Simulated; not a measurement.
Z-matrix (Å, degrees):
```
C
O 1 1.397
H 1 1.097 2 109.2
H 1 1.101 2 113.1 3 -119.2
H 1 1.101 2 112.9 3 118.8
In 2 1.998 1 122.0 3 176.8
N 6 2.017 2 109.6 1 -3.5
C 6 2.126 2 117.2 1 -178.3
H 7 1.009 6 118.1 2 21.6
H 7 1.008 6 120.3 2 160.7
H 8 1.090 6 110.3 2 -118.7
H 8 1.089 6 108.9 2 1.3
H 8 1.090 6 110.0 2 121.4
```

Total charge 0; spin multiplicity 1. In: def2 effective core potential.

Q: List the ωB97M-V/def2-TZVPP orbital energies in eV. (Estimate.)

A: Computed: Occupied: -524.78, -393.82, -281.94, -281.43, -130.77, -87.26, -86.97, -86.93, -29.47, -25.83, -23.87, -23.67, -23.61, -23.59, -23.19, -21.70, -20.44, -15.54, -14.96, -14.24, -13.95, -13.85, -13.81, -12.96, -10.76, -9.78, -9.55, -9.27. Lowest empty: 0.81, 1.08, 1.62, 1.71, 3.03, 3.65, 4.16, 4.63.

Wall time of a run on this molecule: B97M-V/def2-TZVPP single point, 12 s. It ran on one NVIDIA H100 GPU, with 2 threads of AMD EPYC 7R13. Shared host and GPU; development build.
